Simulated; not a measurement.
Results at the PBE0-D4/def2-TZVP geometry: HOMO–LUMO gap (ωB97M-V/def2-TZVPP) 11.56 eV; LUMO energy (PBE0/def2-TZVPP) -0.79 eV; LUMO energy (B3LYP/def2-TZVPP) -1.00 eV.

Each molecule was computed in one conformer, which needn't be the lowest.

(1) Which molecule gave them?
A. `CC(C)[Si]Cl`
B. `[SiH3]C/C=C/Cl`
C. `C[Si]1(Cl)CC1`
D. `C=C([SiH3])CCl`

Results:

(1) D. The others give `[SiH3]C/C=C/Cl`: 10.92, -0.23, -0.44; `C[Si]1(Cl)CC1`: 11.39, 0.74, 0.46; `CC(C)[Si]Cl`: 8.05, -2.43, -2.60.

B3LYP here is the variant with VWN-RPA as its local correlation; programs differ in this.

Wall-clock time of a run on species here: PBE0-D4/def2-TZVP vibrational analysis, 3.3 min. It ran on 4 threads of Arm Neoverse V1. Shared host; development build.
